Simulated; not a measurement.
A set of 12 reactions (redistribution), with CCSD(T)/CBS values in kJ/mol:

| reaction | ΔE |
| --- | --- |
| `[OH][GeH]([Cl])[GeH3]` + `CO[SiH2]C` → `C[SiH2][O][GeH3]` + `[CH3][GeH]([OH])[Cl]` | -108.3 |
| `N[SiH]([SiH3])[InH2]` + `[SeH]C1C[SiH2]1` → `[InH2][CH]1C[SiH2]1` + `N[SiH]([SiH3])[SeH]` | -92.2 |
| `CC(C)[O][Mg][OH]` + `[OH][Zr]([OH])([SH])[Cl]` → `[OH][Mg][SH]` + `CC(C)[O][Zr]([OH])([OH])[Cl]` | -61.0 |
| `NC[SiH](O)F` + `O[SiH](Cl)[GeH3]` → `O[Si@H](Cl)[Si@@H](O)F` + `N[CH2][GeH3]` | 48.7 |
| `SB[CH2][GaH2]` + `C[SiH2]N[SiH3]` → `[SiH3]N[SiH2][GaH2]` + `CCBS` | 59.3 |
| `O[SiH]1OC[SiH2]1` + `[F][Sb]([SiH3])[SiH3]` → `[SiH3][SiH]1OC[SiH2]1` + `[OH][Sb]([F])[SiH3]` | 115.0 |
| `C=N[SiH](O)[SiH3]` + `N=C(N)BCl` → `C=N[SiH]([SiH3])Cl` + `N=C(N)BO` | -58.9 |
| `C[SiH2][SiH2]N` + `CO[SiH](F)[SiH3]` → `C[SiH2][SiH](F)[SiH3]` + `CO[SiH2]N` | -4.1 |
| `C[SiH2][SiH2]N` + `C=[CH][Ga]([Cl])[Cl]` → `C=C[SiH2][SiH2]C` + `[NH2][Ga]([Cl])[Cl]` | 3.6 |
| `C[SiH2][SiH2]N` + `BO[SiH](O)S` → `N[SiH2][SiH](O)S` + `BO[SiH2]C` | 11.8 |
| `C[NH][AlH][SiH3]` + `CC[BH][SnH3]` → `[SiH3][AlH][SnH3]` + `CCBNC` | -104.7 |
| `C[NH][AlH][SiH3]` + `C=C([SiH3])CF` → `F[CH2][AlH][SiH3]` + `C=C([SiH3])NC` | 141.8 |

Program: an electronic-structure code. Geometries: PBE0-D4/def2-TZVP. ΔE: electronic, gas phase. CCSD(T)/CBS is the MP2 limit (def2-TZVPP, def2-QZVPP) plus CCSD(T) − MP2 in def2-TZVPP, frozen cores. This one scheme is used for every species. DFT in def2-TZVPP. B3LYP here is the variant with VWN-RPA as its local correlation; programs differ in this. def2 core potentials past Kr. For Ga, Ge, In, Mg, Sb, Se, Sn, Zr outer-core shells are correlated without core-valence functions, which leaves a few kJ/mol of doubt a bond. Scalar relativity is left out up to krypton. Each species was taken in one conformer, which may not be the lowest. Close contacts that the SMILES don't draw, and that count in the energies: Ga···S 2.64 Å in `SB[CH2][GaH2]`.

(1) Give the mean, mean absolute and largest difference (level minus CCSD(T)/CBS, kJ/mol) for: PBE-D4, r2SCAN-D4, PBE0-D4, ωB97X-V, ωB97M-V, B2PLYP, PBE, B3LYP, MP2/def2-TZVPP, SCS-MP2/def2-TZVPP, CCSD(T)/def2-TZVPP, HF/def2-QZVPP, SCS-MP2/def2-QZVPP, CCSD/CBS(def2). (Best estimate.)

The largest T1 diagnostic in the set is 0.017, for `[OH][Zr]([OH])([SH])[Cl]` (customary mark 0.02).

CCSD(T)/CBS is a level of theory with its own doubt, and the functionals carry their triple-zeta basis error, so these figures describe this set and don't rank the functionals.

Answers

(1) The program gave:
| level | mean | mean absolute | largest |
| --- | --- | --- | --- |
| PBE-D4 | -2.2 | 8.8 | 23.9 |
| r2SCAN-D4 | -0.4 | 3.2 | -8.9 |
| PBE0-D4 | -1.6 | 6.1 | 15.9 |
| ωB97X-V | -1.7 | 3.9 | -9.7 |
| ωB97M-V | 0.2 | 3.3 | -7.2 |
| B2PLYP | -0.3 | 2.3 | 6.6 |
| PBE | -1.9 | 8.7 | 23.7 |
| B3LYP | -0.7 | 5.8 | 13.3 |
| MP2/def2-TZVPP | 0.8 | 3.8 | -10.9 |
| SCS-MP2/def2-TZVPP | 0.2 | 2.9 | -9.9 |
| CCSD(T)/def2-TZVPP | 0.2 | 2.0 | -5.2 |
| HF/def2-QZVPP | -1.3 | 6.3 | -19.0 |
| SCS-MP2/def2-QZVPP | 0.1 | 2.5 | -9.6 |
| CCSD/CBS(def2) | 0.0 | 1.2 | -4.2 |

Wall times of runs on species here (5 to 17 atoms): PBE-D4/def2-TZVPP single point (45 runs), 1.1 to 6.5 s each on 2 to 4 threads, plus one NVIDIA H100 GPU for 2 of the runs; r2SCAN-D4/def2-TZVPP single point (45 runs), 1.9 to 10 s each on 2 to 4 threads, plus one NVIDIA H100 GPU for 2 of the runs; B97M-V/def2-TZVPP single point (31 runs), 3.6 to 16 s each on 2 to 4 threads, plus one NVIDIA H100 GPU for one of the runs; CCSD(T)/def2-QZVPP single point (3 runs), 19 to 28 s each on one NVIDIA H100 GPU, with 2 threads; PBE0-D4/def2-TZVP relaxation (45 runs), 8.5 s to 3 min each on 2 to 4 threads, plus one NVIDIA H100 GPU for 5 of the runs; PBE0-D4/def2-TZVP vibrational analysis (30 runs), 24 s to 6 min each on 2 to 4 threads. They ran on various AMD EPYC, Arm Neoverse and Intel Xeon processors (where recorded). Some hosts and some GPUs were shared with other jobs. The program was a development build.
